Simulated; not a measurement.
Reactions of `C[N](C)[In]([Cl])[N](C)C`.

Program: an electronic-structure code. Geometries: PBE0-D4/def2-TZVP. ΔE: electronic, gas phase. CCSD(T)/CBS is the MP2 limit (def2-TZVPP, def2-QZVPP) plus CCSD(T) − MP2 in def2-TZVPP, frozen cores. This one scheme is used for every species. Elements past krypton have def2 core potentials. For In, Sc, Sn outer-core shells are correlated without core-valence functions, which leaves a few kJ/mol of doubt a bond. Scalar relativity is left out up to krypton. One conformer a species, not always the lowest.

(1) Order these by ΔE at CCSD(T)/CBS, lowest first. (An estimate is asked.)
A. `C[N](C)[In]([Cl])[N](C)C` + `[OH][SnH2][SH]` → `C[N](C)[In]([SH])[Cl]` + `C[N](C)[SnH2][OH]`
B. `C[N](C)[In]([Cl])[N](C)C` + H₂S → `C[N](C)[In]([SH])[N](C)C` + HCl
C. `C[N](C)[In]([Cl])[N](C)C` + `CN(C)[Si](Cl)(Cl)N(C)C` → `C[N](C)[In]([Cl])[Cl]` + `CN(C)[Si](Cl)(N(C)C)N(C)C`
D. `C[N](C)[In]([Cl])[N](C)C` + `C[O][AlH][NH2]` → `C[N](C)[In]([NH2])[Cl]` + `C[O][AlH][N](C)C`
E. `C[N](C)[In]([Cl])[N](C)C` + dimethylamine → `C[N](C)[In]([N](C)C)[N](C)C` + HCl
F. `C[N](C)[In]([Cl])[N](C)C` + H₂S → `C[N](C)[In]([SH])[Cl]` + dimethylamine
G. `C[N](C)[In]([Cl])[N](C)C` + `[F][Sc]([O][SiH3])[O][SiH3]` → `C[N](C)[In]([F])[N](C)C` + `[SiH3][O][Sc]([Cl])[O][SiH3]`

Largest T1 diagnostic: 0.015, for `[F][Sc]([O][SiH3])[O][SiH3]`.

## Answers

(1) F (-0.88 eV), C (-0.66 eV), A (-0.19 eV), D (+0.01 eV), B (+0.36 eV), G (+0.64 eV), E (+1.32 eV).

Wall times of runs on species here (2 to 29 atoms): PBE0-D4/def2-TZVPP single point (18 runs), 0.2 to 26 s each on 2 to 11 threads, plus one NVIDIA H100 GPU for 12 of the runs; PBE0-D4/def2-TZVP vibrational analysis (8 runs), 1.5 s to 4.3 min each on 2 threads, plus one NVIDIA H100 GPU for 4 of the runs. They ran on AMD EPYC 7R13 or AMD EPYC 9B14 (where recorded). Some hosts and some GPUs were shared, so the times are rough. The program was a development build.
